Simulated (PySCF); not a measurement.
PySCF input for C2H7ClFNSi, SMILES CC[Si@](N)(F)Cl, HF/def2-TZVP. Coordinates come from a PBE-D3(BJ)/def2-SVP optimisation. The structure was generated by enumeration; whether it is a known compound was not checked. One conformer was computed; it need not be the lowest.

```python
import numpy as np
from pyscf import gto, scf, dft, lo
from pyscf.data import radii
from pyscf.prop.polarizability import rks as pol

mol = gto.M(
    atom='''
    C    -2.02158693   -0.71898744    1.31503158
    C    -1.33034123    0.58221726    0.88589450
    Si    0.33574286    0.32917803    0.08077029
    N     1.45391705   -0.42853839    1.14568266
    F     0.84580500    1.78907796   -0.47812035
    Cl    0.20132634   -0.89576935   -1.59327146
    H    -1.39633944   -1.28722735    2.03286539
    H    -2.19764859   -1.38025658    0.44267573
    H    -3.00183630   -0.52362463    1.79496491
    H    -1.17392436    1.25917547    1.75611378
    H    -1.95884851    1.15824207    0.17308770
    H     1.63280549   -0.01702997    2.06499716
    H     2.29474858   -0.87100401    0.76787420
    ''',
    basis='def2-TZVP',
    charge=0,
    spin=0,
    max_memory=1600,
    verbose=4,
)
mf = scf.RHF(mol).density_fit(auxbasis='def2-universal-jkfit')
mf.conv_tol = 1e-10
mf.max_cycle = 100
mf.kernel()
mf.analyze()

# [left out here: the lines that compute and print the populations, bond orders, multipoles, ESP charges and polarizability]
```

Log of the run:

```
[...]
MO #206 energy= 4.78118627451025   occ= 0
MO #207 energy= 4.82114356158739   occ= 0
MO #208 energy= 4.87291211230667   occ= 0
MO #209 energy= 5.13204341646084   occ= 0
MO #210 energy= 5.14382612687611   occ= 0
MO #211 energy= 5.19258887787126   occ= 0
MO #212 energy= 5.30857166693148   occ= 0
MO #213 energy= 5.47827102347363   occ= 0
MO #214 energy= 5.48260006027696   occ= 0
MO #215 energy= 5.67978025996832   occ= 0
MO #216 energy= 6.05402859055857   occ= 0
MO #217 energy= 6.83610257320648   occ= 0
MO #218 energy= 6.96111513290531   occ= 0
MO #219 energy= 7.17772313856116   occ= 0
MO #220 energy= 7.41610774627007   occ= 0
MO #221 energy= 7.41689224117107   occ= 0
MO #222 energy= 7.44167852942893   occ= 0
MO #223 energy= 7.44347115933819   occ= 0
MO #224 energy= 7.48308339118925   occ= 0
MO #225 energy= 7.5051780229263    occ= 0
MO #226 energy= 7.79562936627612   occ= 0
MO #227 energy= 8.97131174298835   occ= 0
MO #228 energy= 8.97732340717189   occ= 0
MO #229 energy= 9.21138667104822   occ= 0
MO #230 energy= 9.23534209834371   occ= 0
MO #231 energy= 9.39198553594753   occ= 0
MO #232 energy= 11.5492526598242   occ= 0
MO #233 energy= 11.5510391067705   occ= 0
MO #234 energy= 11.7374764429835   occ= 0
MO #235 energy= 12.473144395715    occ= 0
MO #236 energy= 23.3325374948409   occ= 0
MO #237 energy= 23.3822721448768   occ= 0
MO #238 energy= 25.8141200674213   occ= 0
MO #239 energy= 33.0581794051762   occ= 0
MO #240 energy= 58.7832021697675   occ= 0
 ** Mulliken pop on meta-lowdin orthogonal AOs  **
 ** Mulliken pop  **
pop of  0 C 1s            1.99999
pop of  0 C 2s            1.02605
pop of  0 C 3s            0.00203
pop of  0 C 4s            0.00125
pop of  0 C 5s            0.00003
pop of  0 C 2px           1.08388
pop of  0 C 2py           1.03040
pop of  0 C 2pz           1.09899
pop of  0 C 3px           0.00215
pop of  0 C 3py           0.00226
pop of  0 C 3pz           0.00193
pop of  0 C 4px           0.00051
pop of  0 C 4py           0.00034
pop of  0 C 4pz           0.00045
pop of  0 C 3dxy          0.00166
pop of  0 C 3dyz          0.00208
pop of  0 C 3dz^2         0.00097
pop of  0 C 3dxz          0.00181
pop of  0 C 3dx2-y2       0.00118
pop of  0 C 4dxy          0.00015
pop of  0 C 4dyz          0.00032
pop of  0 C 4dz^2         0.00007
pop of  0 C 4dxz          0.00026
pop of  0 C 4dx2-y2       0.00031
pop of  0 C 4f-3          0.00005
pop of  0 C 4f-2          0.00069
pop of  0 C 4f-1          0.00054
pop of  0 C 4f+0          0.00008
pop of  0 C 4f+1          0.00003
pop of  0 C 4f+2          0.00052
pop of  0 C 4f+3          0.00032
pop of  1 C 1s            1.99999
pop of  1 C 2s            1.06019
pop of  1 C 3s            0.00158
pop of  1 C 4s            0.00339
pop of  1 C 5s            0.00021
pop of  1 C 2px           1.18096
pop of  1 C 2py           1.06015
pop of  1 C 2pz           1.11606
pop of  1 C 3px           0.00173
pop of  1 C 3py           0.00202
pop of  1 C 3pz           0.00209
pop of  1 C 4px           0.00216
pop of  1 C 4py           0.00050
pop of  1 C 4pz           0.00102
pop of  1 C 3dxy          0.00123
pop of  1 C 3dyz          0.00203
pop of  1 C 3dz^2         0.00114
pop of  1 C 3dxz          0.00253
pop of  1 C 3dx2-y2       0.00270
pop of  1 C 4dxy          0.00050
pop of  1 C 4dyz          0.00044
pop of  1 C 4dz^2         0.00031
pop of  1 C 4dxz          0.00038
pop of  1 C 4dx2-y2       0.00026
pop of  1 C 4f-3          0.00007
pop of  1 C 4f-2          0.00071
pop of  1 C 4f-1          0.00058
pop of  1 C 4f+0          0.00011
pop of  1 C 4f+1          0.00009
pop of  1 C 4f+2          0.00063
pop of  1 C 4f+3          0.00040
pop of  2 Si 1s           2.00000
pop of  2 Si 2s           1.99984
pop of  2 Si 3s           0.81667
pop of  2 Si 4s           0.00657
pop of  2 Si 5s           0.00014
pop of  2 Si 2px          1.99999
pop of  2 Si 2py          1.99999
pop of  2 Si 2pz          1.99999
pop of  2 Si 3px          0.63097
pop of  2 Si 3py          0.46215
pop of  2 Si 3pz          0.52616
pop of  2 Si 4px          0.00883
pop of  2 Si 4py          0.01075
pop of  2 Si 4pz          0.01136
pop of  2 Si 5px          0.00156
pop of  2 Si 5py          0.00171
pop of  2 Si 5pz          0.00109
pop of  2 Si 6px          0.00003
pop of  2 Si 6py          0.00003
pop of  2 Si 6pz          0.00003
pop of  2 Si 3dxy         0.00799
pop of  2 Si 3dyz         0.01677
pop of  2 Si 3dz^2        0.00772
pop of  2 Si 3dxz         0.01326
pop of  2 Si 3dx2-y2      0.01769
pop of  2 Si 4dxy         0.00298
pop of  2 Si 4dyz         0.00446
pop of  2 Si 4dz^2        0.00233
pop of  2 Si 4dxz         0.00306
pop of  2 Si 4dx2-y2      0.00350
pop of  2 Si 4f-3         0.00102
pop of  2 Si 4f-2         0.00161
pop of  2 Si 4f-1         0.00181
pop of  2 Si 4f+0         0.00074
pop of  2 Si 4f+1         0.00058
pop of  2 Si 4f+2         0.00230
pop of  2 Si 4f+3         0.00106
pop of  3 N 1s            1.99999
pop of  3 N 2s            1.34274
pop of  3 N 3s            0.00197
pop of  3 N 4s            0.00273
pop of  3 N 5s            0.00012
pop of  3 N 2px           1.43796
pop of  3 N 2py           1.62447
pop of  3 N 2pz           1.31672
pop of  3 N 3px           0.00719
pop of  3 N 3py           0.01829
pop of  3 N 3pz           0.00360
pop of  3 N 4px           0.00164
pop of  3 N 4py           0.00108
pop of  3 N 4pz           0.00195
pop of  3 N 3dxy          0.00184
pop of  3 N 3dyz          0.00281
pop of  3 N 3dz^2         0.00058
pop of  3 N 3dxz          0.00214
pop of  3 N 3dx2-y2       0.00147
pop of  3 N 4dxy          0.00030
pop of  3 N 4dyz          0.00010
pop of  3 N 4dz^2         0.00034
pop of  3 N 4dxz          0.00017
pop of  3 N 4dx2-y2       0.00014
pop of  3 N 4f-3          0.00034
pop of  3 N 4f-2          0.00058
pop of  3 N 4f-1          0.00037
pop of  3 N 4f+0          0.00032
pop of  3 N 4f+1          0.00013
pop of  3 N 4f+2          0.00020
pop of  3 N 4f+3          0.00022
pop of  4 F 1s            1.99999
pop of  4 F 2s            1.85368
pop of  4 F 3s            0.00291
pop of  4 F 4s            0.00060
pop of  4 F 5s            0.00007
pop of  4 F 2px           1.93397
pop of  4 F 2py           1.83017
pop of  4 F 2pz           1.92825
pop of  4 F 3px           0.00260
pop of  4 F 3py           0.00093
pop of  4 F 3pz           0.00201
pop of  4 F 4px           0.00118
pop of  4 F 4py           0.00274
pop of  4 F 4pz           0.00134
pop of  4 F 3dxy          0.00213
pop of  4 F 3dyz          0.00223
pop of  4 F 3dz^2         0.00114
pop of  4 F 3dxz          0.00048
pop of  4 F 3dx2-y2       0.00248
pop of  4 F 4dxy          0.00035
pop of  4 F 4dyz          0.00035
pop of  4 F 4dz^2         0.00019
pop of  4 F 4dxz          0.00008
pop of  4 F 4dx2-y2       0.00040
pop of  4 F 4f-3          0.00005
pop of  4 F 4f-2          0.00004
pop of  4 F 4f-1          0.00004
pop of  4 F 4f+0          0.00003
pop of  4 F 4f+1          0.00001
pop of  4 F 4f+2          0.00005
pop of  4 F 4f+3          0.00007
pop of  5 Cl 1s           2.00000
pop of  5 Cl 2s           1.99995
pop of  5 Cl 3s           1.85279
pop of  5 Cl 4s           0.00108
pop of  5 Cl 5s           0.00012
pop of  5 Cl 2px          2.00000
pop of  5 Cl 2py          1.99999
pop of  5 Cl 2pz          1.99999
pop of  5 Cl 3px          1.93980
pop of  5 Cl 3py          1.81382
pop of  5 Cl 3pz          1.71309
pop of  5 Cl 4px          0.00190
pop of  5 Cl 4py          0.00116
pop of  5 Cl 4pz          0.00133
pop of  5 Cl 5px          0.00027
pop of  5 Cl 5py          0.00051
pop of  5 Cl 5pz          0.00069
pop of  5 Cl 6px          0.00013
pop of  5 Cl 6py          0.00022
pop of  5 Cl 6pz          0.00026
pop of  5 Cl 3dxy         0.00114
pop of  5 Cl 3dyz         0.01150
pop of  5 Cl 3dz^2        0.00566
pop of  5 Cl 3dxz         0.00218
pop of  5 Cl 3dx2-y2      0.00202
pop of  5 Cl 4dxy         0.00018
pop of  5 Cl 4dyz         0.00042
pop of  5 Cl 4dz^2        0.00040
pop of  5 Cl 4dxz         0.00027
pop of  5 Cl 4dx2-y2      0.00013
pop of  5 Cl 4f-3         0.00005
pop of  5 Cl 4f-2         0.00020
pop of  5 Cl 4f-1         0.00079
pop of  5 Cl 4f+0         0.00023
pop of  5 Cl 4f+1         0.00011
pop of  5 Cl 4f+2         0.00039
pop of  5 Cl 4f+3         0.00004
pop of  6 H 1s            0.89912
pop of  6 H 2s            0.00437
pop of  6 H 3s            0.00173
pop of  6 H 2px           0.00038
pop of  6 H 2py           0.00043
pop of  6 H 2pz           0.00056
pop of  7 H 1s            0.89684
pop of  7 H 2s            0.00425
pop of  7 H 3s            0.00176
pop of  7 H 2px           0.00007
pop of  7 H 2py           0.00055
pop of  7 H 2pz           0.00074
pop of  8 H 1s            0.89995
pop of  8 H 2s            0.00426
pop of  8 H 3s            0.00168
pop of  8 H 2px           0.00098
pop of  8 H 2py           0.00005
pop of  8 H 2pz           0.00024
pop of  9 H 1s            0.89368
pop of  9 H 2s            0.00378
pop of  9 H 3s            0.00159
pop of  9 H 2px           0.00007
pop of  9 H 2py           0.00050
pop of  9 H 2pz           0.00075
pop of  10 H 1s           0.88508
pop of  10 H 2s           0.00424
pop of  10 H 3s           0.00171
pop of  10 H 2px          0.00052
pop of  10 H 2py          0.00036
pop of  10 H 2pz          0.00042
pop of  11 H 1s           0.75142
pop of  11 H 2s           0.00541
pop of  11 H 3s           0.00314
pop of  11 H 2px          0.00040
pop of  11 H 2py          0.00116
pop of  11 H 2pz          0.00113
pop of  12 H 1s           0.74483
pop of  12 H 2s           0.00593
pop of  12 H 3s           0.00328
pop of  12 H 2px          0.00097
pop of  12 H 2py          0.00132
pop of  12 H 2pz          0.00030
 [note: PySCF takes these on meta-Lowdin orbitals]
 ** Mulliken atomic charges  **
charge of    0C =     -0.26130
charge of    1C =     -0.44618
charge of    2Si =      1.43329
charge of    3N =     -0.77251
charge of    4F =     -0.57056
charge of    5Cl =     -0.35280
charge of    6H =      0.09341
charge of    7H =      0.09580
charge of    8H =      0.09285
charge of    9H =      0.09962
charge of   10H =      0.10768
charge of   11H =      0.23734
charge of   12H =      0.24337
Dipole moment(X, Y, Z, Debye):  0.07044, -0.33405,  2.65725
Mulliken charges [-0.3254 -0.3456  1.0714 -0.7384 -0.4197 -0.3317  0.112   0.1194  0.1129
  0.1047  0.1169  0.2583  0.2652] spin [0. 0. 0. 0. 0. 0. 0. 0. 0. 0. 0. 0. 0.]
lowdin charges [-0.3066 -0.3813 -0.1087 -0.2685 -0.0821  0.1911  0.1158  0.1164  0.1109
  0.1392  0.1421  0.1652  0.1665] spin [0. 0. 0. 0. 0. 0. 0. 0. 0. 0. 0. 0. 0.]
meta_lowdin charges [-0.2613 -0.4462  1.4333 -0.7725 -0.5706 -0.3528  0.0934  0.0958  0.0928
  0.0996  0.1077  0.2373  0.2434] spin [0. 0. 0. 0. 0. 0. 0. 0. 0. 0. 0. 0. 0.]
IAO charges [-0.3428 -0.5597  1.5955 -0.8994 -0.5964 -0.3721  0.1215  0.1237  0.1209
  0.127   0.136   0.2697  0.2762] spin [0. 0. 0. 0. 0. 0. 0. 0. 0. 0. 0. 0. 0.]
bond order C1-C2: Mayer 0.954, Wiberg (Lowdin) 1.298
bond order C1-Si3: Mayer 0.025, Wiberg (Lowdin) 0.155
bond order C2-Si3: Mayer 1.026, Wiberg (Lowdin) 1.094
bond order Si3-N4: Mayer 1.130, Wiberg (Lowdin) 1.500
bond order Si3-F5: Mayer 0.950, Wiberg (Lowdin) 1.549
bond order Si3-Cl6: Mayer 1.039, Wiberg (Lowdin) 1.702
bond order C1-H7: Mayer 0.981, Wiberg (Lowdin) 0.911
bond order C1-H8: Mayer 0.982, Wiberg (Lowdin) 0.911
bond order C1-H9: Mayer 0.983, Wiberg (Lowdin) 0.915
bond order C2-H10: Mayer 0.953, Wiberg (Lowdin) 0.846
bond order C2-H11: Mayer 0.957, Wiberg (Lowdin) 0.848
bond order N4-H12: Mayer 0.909, Wiberg (Lowdin) 0.951
bond order N4-H13: Mayer 0.909, Wiberg (Lowdin) 0.951
dipole / D [ 0.0704 -0.3341  2.6573] traceless quadrupole (Buckingham) / D A [[ 6.3942 -4.2661  3.76  ]
 [-4.2661 -7.5196  2.9449]
 [ 3.76    2.9449  1.1254]]
ESP charges [-0.2683 -0.1495  0.8993 -1.0988 -0.3823 -0.2198  0.0869  0.0688  0.0848
  0.0813  0.0549  0.4244  0.4182]
Isotropic polarizability 61.0866720727
Polarizability anisotropy 5.40100582724
 [note: both in bohr^3. PySCF forms this anisotropy from the diagonal elements alone (61.59, 57.75, 63.92). It leaves out the off-diagonal ones (xy -0.31, xz -1.94, yz 3.40), so it depends on the orientation and is below the true, rotation-invariant anisotropy]
```

The calculation finished and met its thresholds.

Cost: around 60 core-seconds (rough).
